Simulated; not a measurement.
Reactions of CHNO (`N#CO`).

Computed with an electronic-structure code on PBE0-D4/def2-TZVP structures; ΔE is electronic, products minus reactants. CCSD(T)/CBS adds triple-zeta CCSD(T) − MP2 to the extrapolated MP2 energy (def2 sets, frozen cores). Small cases extrapolate CCSD(T) itself. Functionals use def2-TZVPP. B3LYP here is the variant with VWN-RPA as its local correlation; programs differ in this. No spin–orbit coupling; open shells (•) take unrestricted orbitals. Spin–orbit coupling would lower the free atoms: a little for C, O. For Ge outer-core shells are correlated without core-valence functions, so the limit isn't a true one: a few kJ/mol of doubt a bond, and 10 to 20 or more in all where bonds break to atoms. Scalar relativity is left out up to krypton. One conformer a species, not always the lowest.

| reaction | B97M-V (kJ/mol) | B3LYP-D4 (kJ/mol) |
| --- | --- | --- |
| `N#CO` + `[CH3][GeH3]` → `[CH3][GeH2][C]#N` + H₂O | -98 | -107 |
| `N#CO` → C• + H• + N• + O• | 1706 | 1717 |
| `N#CO` → `N=C=O` | -126 | -120 |
| `N#CO` + `BO` → `BOC#N` + H₂O | 24 | 19 |

**Question.** Give the CCSD(T)/CBS values in the same order. (An estimate is asked.)

**Answer.** Computed: -128, 1706, -103, 14 kJ/mol.

Largest T1 diagnostic: 0.018, for `N=C=O`.

Extrapolated directly: `N#CO` → C• + H• + N• + O•; `N#CO` → `N=C=O`.

Wall times of runs on species here (3 to 9 atoms): PBE0-D4/def2-TZVPP single point (7 runs), 0.2 to 4.7 s each; PBE0-D4/def2-TZVP vibrational analysis (7 runs), 0.8 s to 4.5 min each. They ran on 2 threads of AMD EPYC 7R13 or Arm Neoverse V1 (where recorded). Some hosts were shared, and the program was a development build.
